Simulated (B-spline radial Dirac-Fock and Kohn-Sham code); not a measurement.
**Cf⁵⁺ 5p3/2: cross section and angular parameters**

System: californium as Cf⁵⁺, [Rn] 5f7; threshold 322.2 eV (orbital energy of the model). The computed values come from an atomic code on a B-spline grid: Dirac-Hartree-Slater photoionisation with a Latter tail; cross sections with all multipoles, angular parameters from the dipole term and its interference with E2.

Input of the calculation (task.json; shells as n, l, electrons):

```json
{"items": [{
  "Z": 98,
  "q": 5,
  "cfg": [[1, 0, 2], [2, 0, 2], [2, 1, 6], [3, 0, 2], [3, 1, 6], [3, 2, 10], [4, 0, 2], [4, 1, 6], [4, 2, 10], [4, 3, 14], [5, 0, 2], [5, 1, 6], [5, 2, 10], [5, 3, 7], [6, 0, 2], [6, 1, 6]],
  "A": 251,
  "rrms": 5.8435,
  "do": "xps",
  "hv": [56.9, 62.6, 156.0, 220.0, 270.0, 297.0, 300, 328.0, 400, 438.0, 454.0, 1000, 1253.6, 1486.9, 1500.0, 1750.0, 1890.0, 2630.0, 2680.0, 2984.4, 3240.0, 3690.0, 3800.0, 3890.0, 4000, 5650.0, 6000, 6870.0, 7160.0, 7400.0]
}]}
```

Launch: `python xray2_run.py task.json out`

For linearly polarised light dσ/dΩ = σ/(4π) [1 + β P₂(cos θ) + (δ + γ cos²θ) sin θ cos φ], with θ from the polarisation vector and φ the angle between the beam and the projection of the electron momentum on the plane normal to the polarisation.

```
hν (eV)  σ (kb)       β       γ       δ
    400     187  -0.517  -0.131   0.058
    438     170  -0.349  -0.140   0.070
    454       ?       ?       ?       ?
   1000    65.8   0.812   0.312   0.036
 1253.6    48.3   1.012   0.365   0.020
 1486.9    37.4   1.140   0.368   0.009
   1500    36.9   1.146   0.367   0.009
   1750    29.0   1.245   0.340   0.001
   1890    25.7   1.290   0.319  -0.001
   2630    15.1   1.453   0.193  -0.007
   2680    14.6   1.461   0.184  -0.007
 2984.4    12.2   1.504   0.136  -0.007
   3240    10.5   1.535   0.099  -0.007
   3690    8.35   1.579   0.044  -0.005
   3800    7.92   1.588   0.033  -0.004
   3890    7.59   1.595   0.025  -0.004
   4000    7.21   1.604   0.015  -0.003
   5650    3.76   1.691  -0.053   0.007
   6000    3.34   1.703  -0.052   0.009
   6870    2.55   1.727  -0.031   0.014
   7160    2.34   1.733  -0.019   0.015
   7400    2.19   1.738  -0.007   0.016
```

Q: Give the values at 454 eV.

A: σ = 164 kb, β = -0.285, γ = -0.133, δ = 0.073.
